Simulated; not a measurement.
A set of 12 reactions (silylene extrusion), with CCSD(T)/CBS values in kJ/mol:

| reaction | ΔE |
| --- | --- |
| `[SiH3]C1BO1` → `B1CO1` + `[SiH2]` | 231.5 |
| `S[SiH2]C1=CC1` → `C1=CC1` + `[SiH]S` | 192.0 |
| `CS[SiH](O)O` → H₂O + `CS[Si]O` | 240.2 |
| `O[SiH](O)[SiH3]` → `O[SiH3]` + `O[SiH]` | 201.7 |
| `F[SiH2]C1CO1` → `C1CO1` + `F[SiH]` | 199.4 |
| `C[SiH2]C(F)S` → `FCS` + `C[SiH]` | 223.3 |
| `CC[SiH](O)F` → `CCO` + `F[SiH]` | 402.2 |
| `CB(S)C[SiH3]` → `CB(C)S` + `[SiH2]` | 245.1 |
| `C[SiH](O)[GaH2]` → `[GaH3]` + `C[Si]O` | 186.8 |
| `C[Si](F)(S)Cl` → `CCl` + `F[Si]S` | 331.4 |
| `FCNC[SiH3]` → `CNCF` + `[SiH2]` | 221.6 |
| `[SiH3]BOC[SiH3]` → `COB[SiH3]` + `[SiH2]` | 212.5 |

Calculated with an electronic-structure code (gas phase, PBE0-D4/def2-TZVP geometries, no zero-point term in ΔE). CCSD(T)/CBS is the MP2 limit (def2-TZVPP, def2-QZVPP) plus CCSD(T) − MP2 in def2-TZVPP, frozen cores. This one scheme is used for every species. DFT in def2-TZVPP. B3LYP here is the variant with VWN-RPA as its local correlation; programs differ in this. For Ga outer-core shells are correlated without core-valence functions, which leaves a few kJ/mol of doubt a bond. Scalar relativity is left out up to krypton. Each species was taken in one conformer, which may not be the lowest.

(1) Give the mean, mean absolute and largest difference (level minus CCSD(T)/CBS, kJ/mol) for: PBE-D4, r2SCAN-D4, PBE0-D4, B3LYP-D4, B2PLYP, B3LYP, HF/def2-TZVPP, MP2/def2-TZVPP, SCS-MP2/def2-TZVPP, HF/def2-QZVPP, SCS-MP2/def2-QZVPP, HF/CBS(def2), MP2/CBS(def2), CCSD/CBS(def2). (Best estimate.)

The largest T1 diagnostic in the set is 0.016, for `[SiH]S` (customary mark 0.02).

CCSD(T)/CBS is a level of theory with its own doubt, and the functionals carry their triple-zeta basis error, so these figures describe this set and don't rank the functionals.

## Answers

(1) The calculation gave: 
| level | mean | mean absolute | largest |
| --- | --- | --- | --- |
| PBE-D4 | -3.3 | 8.2 | -19.5 |
| r2SCAN-D4 | 16.5 | 16.5 | 20.7 |
| PBE0-D4 | 8.3 | 8.3 | 18.8 |
| B3LYP-D4 | -7.6 | 7.6 | -16.3 |
| B2PLYP | -8.7 | 8.7 | -15.5 |
| B3LYP | -22.3 | 22.3 | -35.8 |
| HF/def2-TZVPP | -16.5 | 18.9 | -29.2 |
| MP2/def2-TZVPP | 12.0 | 12.0 | 17.6 |
| SCS-MP2/def2-TZVPP | 0.2 | 2.8 | -7.9 |
| HF/def2-QZVPP | -16.3 | 18.9 | -29.1 |
| SCS-MP2/def2-QZVPP | 4.1 | 4.9 | 8.9 |
| HF/CBS(def2) | -16.3 | 18.9 | -29.1 |
| MP2/CBS(def2) | 18.1 | 18.1 | 25.4 |
| CCSD/CBS(def2) | -2.9 | 3.4 | -5.9 |

Wall-clock times of runs on species here (3 to 14 atoms): PBE-D4/def2-TZVPP single point (32 runs), 0.25 to 4.9 s each on 2 to 4 threads; r2SCAN-D4/def2-TZVPP single point (32 runs), 0.45 to 9.5 s each on 2 to 4 threads; CCSD(T)/def2-TZVPP single point (32 runs), 0.3 s to 18 min each on 2 to 4 threads, plus one NVIDIA H100 GPU for 2 of the runs; PBE0-D4/def2-TZVP vibrational analysis (26 runs), 0.8 s to 6.8 min each on 2 to 4 threads, plus one NVIDIA H100 GPU for one of the runs. They ran on various AMD EPYC, Arm Neoverse and Intel Xeon processors (where recorded). Some hosts and some GPUs were shared with other jobs. The program was a development build.
